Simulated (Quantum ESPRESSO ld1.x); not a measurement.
Values are calculated unless marked as measured or tabulated.
All-electron atom: Ti3+ in [Ar] 4f1 (not the ground configuration).

Level of theory: non-relativistic Kohn-Sham, LDA (Slater exchange, VWN5 correlation), spin-polarised, spherical densities, point nucleus; open shells are filled with parallel spins first (ld1.x of Quantum ESPRESSO 7.5).

Energy parts (eV):
total: -22977.47
kinetic: 22946.78
electron-nucleus: -53629.80
Hartree: 8751.95
exchange-correlation: -1046.40

Orbitals (lengths in bohr, moments of r in powers of bohr; <r^-3> diverges for s and p1/2):
1s down: occ. 1; eigenvalue (eV) -4871.07; <1/r> 21.48; <r^2> 0.006635
1s up: occ. 1; eigenvalue (eV) -4871.07; <1/r> 21.48; <r^2> 0.006635
2s down: occ. 1; eigenvalue (eV) -578.120; <1/r> 4.480; <r^2> 0.1275
2s up: occ. 1; eigenvalue (eV) -578.118; <1/r> 4.480; <r^2> 0.1275
2p down: occ. 3; eigenvalue (eV) -491.664; <r^-3> 257.3; <1/r> 4.424; <r^2> 0.1046
2p up: occ. 3; eigenvalue (eV) -491.661; <r^-3> 257.3; <1/r> 4.424; <r^2> 0.1046
3s up: occ. 1; eigenvalue (eV) -105.523; <1/r> 1.432; <r^2> 1.110
3s down: occ. 1; eigenvalue (eV) -105.496; <1/r> 1.432; <r^2> 1.108
3p up: occ. 3; eigenvalue (eV) -82.1312; <r^-3> 33.30; <1/r> 1.329; <r^2> 1.239
3p down: occ. 3; eigenvalue (eV) -82.0898; <r^-3> 33.37; <1/r> 1.330; <r^2> 1.235
3d up: occ. 0; eigenvalue (eV) -45.6634; <r^-3> 3.061; <1/r> 1.091; <r^2> 1.619
3d down: occ. 0; eigenvalue (eV) -45.5680; <r^-3> 3.083; <1/r> 1.095; <r^2> 1.597
4s up: occ. 0; eigenvalue (eV) -31.5907; <1/r> 0.5395; <r^2> 7.041
4s down: occ. 0; eigenvalue (eV) -30.7880; <1/r> 0.5473; <r^2> 6.903
4p up: occ. 0; eigenvalue (eV) -25.7647; <r^-3> 5.483; <1/r> 0.4799; <r^2> 8.817
4p down: occ. 0; eigenvalue (eV) -24.8523; <r^-3> 5.691; <1/r> 0.4867; <r^2> 8.674
4f up: occ. 1; eigenvalue (eV) -12.0525; <r^-3> 0.03433; <1/r> 0.2720; <r^2> 19.84
4f down: occ. 0; eigenvalue (eV) -11.1260; <r^-3> 0.03320; <1/r> 0.2661; <r^2> 21.24
5f up: occ. 0; eigenvalue (eV) -6.8272; <r^-3> 0.01970; <1/r> 0.1749; <r^2> 64.11
5f down: occ. 0; eigenvalue (eV) -6.5359; <r^-3> 0.01901; <1/r> 0.1705; <r^2> 69.10

The highest occupied level is 4f up at -12.052 eV. The configuration is held as typed, so some empty levels lie below it. Virial ratio -V/T = 2.00134. Summed over all electrons, <r^2> = 30.37 bohr^2, which gives a Langevin (diamagnetic) susceptibility term of -24.1 x 10^-6 cm^3/mol. The density falls to 0.001 e/bohr^3 at r = 4.48 bohr.

Timing: the run behind this needed 1.4 s on one thread (processor not recorded).
